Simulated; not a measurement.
Results of a calculation; reference values are marked as such.
All-electron atom: the lanthanum ion La39+ in [Ar]. Level of theory: Dirac Kohn-Sham, PBE, spin-unpolarised, spherical densities, finite nucleus; Fermi nuclear charge, rms radius 4.855 fm (a radial shooting solver on a logarithmic mesh with Libxc functionals).

Radial electron density D(r) = 4 pi r^2 rho(r):

r (bohr),D(r) (e/bohr)
0.0008839,2.118
0.001097,3.063
0.001362,4.403
0.001703,6.365
0.002114,8.996
0.002624,12.57
0.003256,17.33
0.004074,23.72
0.005056,31.42
0.006275,40.51
0.007788,50.56
0.009744,60.99
0.01209,69.58
0.01501,75.05
0.01863,76.19
0.0233,73.07
0.02892,68.57
0.0359,67.14
0.04455,72.49
0.05574,83.86
0.06917,91.88
0.08585,86.37
0.1066,65.63
0.1322,42.76
0.1654,34.18
0.2053,39.35
0.2548,39.55
0.3163,26.26
0.3957,9.972
0.4911,2.130
0.6095,0.2223
0.7564,0.009715

D(r) has 3 maxima, at r = 0.0176, 0.0720, 0.232 bohr, and minima at 0.0342, 0.163 bohr, inside which lie 2.03, 10.40 electrons.

Run time: the calculation behind this needed 0.05 s on one thread of Arm Neoverse V2. The host was shared with other jobs, which can slow a run.
